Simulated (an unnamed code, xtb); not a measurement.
# Two isomers of C4H11NSSi

Structure a is `CN[Si@@H]1C[C@H](C)S1`, a singlet and structure b is `S[SiH2]N1CCCC1`, a singlet. Both are isolated molecules in the gas phase, relaxed with B3LYP/def2-SVP, each in the lowest conformer that the search found.

Question: Estimate which is lower in electronic energy at CCSD(T)/def2-SVP + ΔMP2/def2-TZVPP, and by roughly how much.

Answer: Not settled: CCSD(T)/def2-SVP + ΔMP2/def2-TZVPP gives E(b) − E(a) = +0.094 eV, but this leans on the basis-set step: CCSD(T) alone gives −0.118 eV.

How the difference moves with the method:

```
                             level        geometry  E(b) − E(a) (eV)  departure from the last row (eV)  job, with rough time for the two
                    B3LYP/def2-SVP  B3LYP/def2-SVP              −0.035                            −0.129             optimisation, 2.8 min
                       HF/def2-SVP  B3LYP/def2-SVP              −0.197                            −0.291           part of the CCSD(T) run
                      MP2/def2-SVP  B3LYP/def2-SVP              −0.062                            −0.156           part of the CCSD(T) run
                  CCSD(T)/def2-SVP  B3LYP/def2-SVP              −0.118                            −0.212                      single point
CCSD(T)/def2-SVP + ΔMP2/def2-TZVPP  B3LYP/def2-SVP              +0.094                                               single point, 1.8 min
```

As drawn, b has 1 C–N, 1 C–C, 1 S–H, 1 Si–H in place of 1 C–Si, 1 C–S, 1 C–H, 1 N–H. Structure a has a 4-membered ring, b a 5-membered ring.

B3LYP/def2-SVP, HF/def2-SVP, MP2/def2-SVP, CCSD(T)/def2-SVP put the two in the other order. The largest departure from CCSD(T)/def2-SVP + ΔMP2/def2-TZVPP is that of HF/def2-SVP, 0.291 eV. Levels run at GFN2-xTB geometries aren't shown. The last row adds to CCSD(T) the change of the MP2 difference between the two basis sets, here +0.212 eV, a large step that makes the value less sure.

With thermal terms from frequencies at re-optimised GFN2-xTB minima (ideal gas, soft modes damped towards free rotors, one conformer each, 298.15 K, 1 atm): on the last row, ΔE + ΔZPE = +0.005, ΔH = −0.011, ΔG = +0.015 eV.

The correlated steps freeze 15 core orbitals. Mirror images aren't counted in ΔG. Run with the unnamed code, xtb 6.7.1; the last row on 4 threads of Arm Neoverse V2 on a shared host.
